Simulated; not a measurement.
A search over several starts for the lowest SCF solution of CdMe(CN) (C2H3CdN) at the given spin, in a small basis.

```yaml
crystal:
  periodic: [false, false, false]
  atoms:
    - {symbol: Cd, position_ang: [0.000586, 0.005388, -0.600221]}
    - {symbol: C, position_ang: [-0.003384, -0.014643, 1.499344]}
    - {symbol: H, position_ang: [0.777895, 0.665765, 1.890544]}
    - {symbol: H, position_ang: [0.197007, -1.038962, 1.869511]}
    - {symbol: H, position_ang: [-0.988986, 0.316407, 1.880653]}
    - {symbol: C, position_ang: [0.005591, 0.026130, -2.682075]}
    - {symbol: N, position_ang: [0.011282, 0.039915, -3.857755]}
basis:
  gaussian: {orbitals: def2-SVP, initial_orbitals: start.molden}
hamiltonian: {xc: pbe0, dispersion: d4}
output: {orbitals: {seedname: orbitals}}
```

The file start.molden holds the orbitals of an earlier run on this structure, at another level or in another basis.

```sh
$ dft run in.yaml --threads 4 --pin off --events-out ev --progress --plain --max-ram 3916MiB
```

Shortened log:

```
Functional definition: PBE0
1007 factors; their error is unknown
mean field evaluation 1: about -8168.7180 eV, gradient 5.7e0 eV
mean field evaluation 2: about -8168.8053 eV, gradient 9.7e-2 eV
mean field evaluation 4: about -8168.9297 eV, gradient 2.0e-4 eV
mean field evaluation 8: about -8159.7613 eV, gradient 6.0e1 eV
mean field evaluation 16: about -8168.8044 eV, gradient 1.7e-2 eV
mean field -8168.92972950 eV, -300.2026304595 hartree, gradient 1.1e-5 eV, S^2 0.000000; 1 other end points of the search recorded, 0 dependent functions left out
reference -8168.92975999 eV, -300.2026315801 hartree; 21, 21 occupied and 67, 67 virtual orbitals, 1007 factors
Total energy: -8169.02751090 eV, -300.2062238598 hartree
```

It took 1.1 s on 4 threads of Arm Neoverse V2 on a shared host.

In the def2 sets Cd takes a core potential; there is no spin–orbit coupling.
